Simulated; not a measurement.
Mc I, 115 electrons, occupied as [Rn] 5f14 6d10 7s2 7p3 (a chosen configuration; the ground configuration is not known).

Calculated with a radial shooting solver on a logarithmic mesh with Libxc functionals: scalar-relativistic Kohn-Sham, PBEsol, spin-unpolarised, spherical densities, finite nucleus; Fermi nuclear charge, rms radius 6.1 fm (estimated from 0.836 A^(1/3) + 0.57 fm).

Energy parts (hartree):
part                        energy
total                  -50415.3934
kinetic                 68402.5225
electron-nucleus      -135862.8806
Hartree                 17752.6028
exchange-correlation     -707.6381

Orbitals (lengths in bohr, moments of r in powers of bohr):
| orbital | occ. | eigenvalue (hartree) | <r> |
|---|---|---|---|
| 1s | 2 | -7599.336 | 0.009302 |
| 2s | 2 | -1568.491 | 0.03911 |
| 2p | 6 | -1154.501 | 0.04013 |
| 3s | 2 | -423.3501 | 0.1025 |
| 3p | 6 | -313.3554 | 0.1132 |
| 3d | 10 | -250.3172 | 0.1048 |
| 4s | 2 | -122.7435 | 0.2186 |
| 4p | 6 | -87.20186 | 0.2479 |
| 4d | 10 | -63.25708 | 0.2563 |
| 4f | 14 | -41.53304 | 0.2425 |
| 5s | 2 | -32.85648 | 0.4292 |
| 5p | 6 | -20.93054 | 0.5004 |
| 5d | 10 | -12.11314 | 0.5623 |
| 5f | 14 | -4.11280 | 0.6558 |
| 6s | 2 | -6.48883 | 0.8614 |
| 6p | 6 | -3.15784 | 1.077 |
| 6d | 10 | -0.79925 | 1.470 |
| 7s | 2 | -0.68011 | 2.054 |
| 7p | 3 | -0.15660 | 3.268 |

The highest occupied level is 7p at -4.261 eV. The density falls to 0.001 e/bohr^3 at r = 4.92 bohr. Summed over all electrons, <r^2> = 95.67 bohr^2, which gives a Langevin (diamagnetic) susceptibility term of -75.8 x 10^-6 cm^3/mol.

Timing: the run behind this took 0.19 s of wall time on one thread (processor not recorded).
